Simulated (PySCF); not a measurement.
**ECD: `C#C[Si@@H]1[SiH2][SiH2][Si@H]1F`, C2H7FSi4**

Geometry (Å), atoms numbered from 1 in this order:
```xyz
14

C     3.476   -0.056   -0.024
C     2.364    0.011    0.430
Si    0.631    0.082    1.079
Si   -0.741   -1.653    0.213
Si   -1.915   -0.075   -1.094
Si   -0.666    1.661   -0.111
F    -1.617    2.439    0.968
H     4.453   -0.111   -0.414
H     0.834    0.221    2.533
H    -0.054   -2.734   -0.506
H    -1.532   -2.375    1.222
H    -1.715   -0.206   -2.545
H    -3.377   -0.033   -0.954
H    -0.140    2.828   -0.819
```

The calculation used PySCF 2.14.0, TDDFT wB97X-D/aug-cc-pVDZ circular dichroism and optical rotation, one conformer, gas phase. Geometry: GFN2-xTB.

Assign R or S to each stereocentre.

Si3 R, Si6 R.

List the lowest 8 singlet excitations with oscillator and rotatory strengths.

Rotatory strengths R in 10⁻⁴⁰ esu² cm², velocity form and length form (origin at the centre of mass); f in length form.
```csv
state,E (eV),λ (nm),f,R (velocity),R (length),main
1,4.08,304,0.002,+7.6,+7.3,HOMO→LUMO 0.94
2,4.97,249,0.002,-15.2,-14.9,HOMO−1→LUMO 0.83
3,5.06,245,0.002,+5.6,+5.2,HOMO−2→LUMO 0.87
4,5.80,214,0.102,+56.3,+55.9,"HOMO→LUMO+1 0.42, HOMO−1→LUMO+1 0.13"
5,5.87,211,0.074,-50.8,-50.5,"HOMO−1→LUMO+1 0.27, HOMO→LUMO+1 0.16"
6,5.99,207,0.034,+31.8,+31.0,"HOMO−1→LUMO+1 0.23, HOMO→LUMO+2 0.15"
7,6.22,199,0.074,-1.1,-1.2,"HOMO→LUMO+2 0.52, HOMO−4→LUMO 0.21"
8,6.24,199,0.165,-39.8,-39.1,"HOMO−3→LUMO 0.44, HOMO→LUMO+1 0.21"
```

Among the states computed, the strongest CD band (largest |R|) is state 4. The largest dissymmetry factor in size, g = 4R/(D+G), with D and G the electric and magnetic dipole strengths, is -0.044 for state 2 (velocity form, f = 0.003), among bands with |R| over 0.5. The mirror image has the same energies and oscillator strengths and all R with the opposite sign.

Timing: the PySCF run behind this (14 atoms in its input) took 3.4 min on one thread of Arm Neoverse N1, with a peak memory of 1.1 GiB. The host was shared with other jobs, which can slow a run.
